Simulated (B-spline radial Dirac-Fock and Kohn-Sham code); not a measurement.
# Diagram lines of Db³²⁺

System: Db³²⁺ in the configuration 1s2 2s2 2p6 3s2 3p6 3d10 4s2 4p6 4d10 4f14 5s2 5p6 5d5 (predicted ground configuration).

Model: Dirac-Fock energy differences between relaxed states, corrected for Breit and QED terms. Program: an atomic code on a B-spline grid. A line energy is the difference of two single-hole energies; the list is a selection of electric-dipole transitions between resolved j subshells. Electron correlation is not included.

```tsv
line	energy (eV)	wavelength (Å)
K-N3	159138.6	0.077910
K-N2	158629.2	0.078160
K-M3	154542.5	0.080227
K-M2	152744.9	0.081171
K-L3	137333.4	0.090280
K-L2	129857.7	0.095477
L1-O3	31683.2	0.39133
L1-N3	30299.5	0.40920
L1-N2	29790.1	0.41619
L2-N4	29623.6	0.41853
L2-N1	28550.8	0.43426
L1-M3	25703.3	0.48237
L2-M4	25395.3	0.48822
L1-M2	23905.8	0.51864
L3-O1	22928.4	0.54074
L2-M1	22419.6	0.55302
L3-N5	22236.2	0.55758
L3-N4	22147.8	0.55980
L3-N1	21075.0	0.58830
L3-M5	18247.2	0.67947
```

Values without a named source are computed, but for edge energies of neutral atoms, which are taken from tables.
